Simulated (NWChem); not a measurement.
```
                  SMILES          formula  geometry optimised at
-  ---------------------  ---------------  ---------------------
A                C=CCC=C             C5H8          PBE0/def2-SVP
B  F[C@H]1[C@H](F)C1(F)F           C3H2F4          PBE0/def2-SVP
C           F[C@H](C#C)C            C4H5F    PBE-D3(BJ)/def2-SVP
D            O[Si][SiH3]  Si2H4O, singlet    PBE-D3(BJ)/def2-SVP
```

Problem. Rank by solvation free energy in water, lowest first, as NWChem gives it at PBE/def2-SVP with SMD on gas-phase geometries. Flexible species stand in one conformer each, which need not be the lowest.

Solution. D (-3.0 kcal/mol), C (-0.5 kcal/mol), B (0.4 kcal/mol), A (1.4 kcal/mol)
